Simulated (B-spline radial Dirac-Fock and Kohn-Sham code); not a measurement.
# Elastic scattering of 2.87 keV electrons by atomic dubnium

The computed values come from a radial B-spline solver: relativistic (Dirac) partial waves in the static field of the Dirac-Fock atom with Furness-McCarthy exchange, without polarisation or absorption potentials.

Input of the calculation (task.json; shells as n, l, electrons):

```json
{"items": [{
  "Z": 105,
  "q": 0,
  "cfg": [[1, 0, 2], [2, 0, 2], [2, 1, 6], [3, 0, 2], [3, 1, 6], [3, 2, 10], [4, 0, 2], [4, 1, 6], [4, 2, 10], [4, 3, 14], [5, 0, 2], [5, 1, 6], [5, 2, 10], [5, 3, 14], [6, 0, 2], [6, 1, 6], [6, 2, 3], [7, 0, 2]],
  "A": 268,
  "rrms": 5.9599,
  "do": "elastic",
  "energies": [[2870.0, 0]],
  "theta": [5, 10, 15, 20, 25, 30, 35, 40, 45, 50, 55, 60, 65, 70, 75, 80, 85, 90, 95, 100, 105, 110, 115, 120, 125, 130, 135, 140, 145, 150, 155, 160, 165, 170, 175]
}]}
```

Launch: `python xray2_run.py task.json out`

```csv
θ (°),dσ/dΩ (Å²/sr),Sherman function
5,16.9,-0.001
10,2.81,-0.002
15,0.853,0.003
20,0.401,0.017
25,0.229,0.026
30,0.143,0.014
35,0.0935,-0.026
40,0.0647,-0.079
45,0.0485,-0.109
50,0.0395,-0.083
55,0.0340,-0.005
60,0.0297,0.096
65,0.0253,0.189
70,0.0203,0.254
75,0.0150,0.270
80,0.0103,0.188
85,0.00720,-0.073
90,0.00650,-0.406
95,0.00848,-0.459
100,0.0126,-0.321
105,0.0175,-0.179
110,0.0215,-0.069
115,0.0229,0.018
120,0.0209,0.098
125,0.0157,0.190
130,0.00872,0.336
135,0.00268,0.692
140,0.000704,-0.072
145,0.00559,-0.429
150,0.0189,-0.248
155,0.0404,-0.160
160,0.0676,-0.107
165,0.0966,-0.072
170,0.122,-0.044
175,0.140,-0.021
```

The total elastic cross section is 2.08 Å², the first transport cross section 0.303 Å² and the second, weighted with (3/2) sin²θ, 0.314 Å². The mean deflection is ⟨1 − cos θ⟩ = 0.146, and 6.2 % of the collisions scatter beyond 90°.

On this grid of angles the cross section has minima near 90°, 140°.

Phase shifts modulo π (rad) for κ = −1 to −5: 1.491, -0.820, 0.434, -1.285, 0.447.
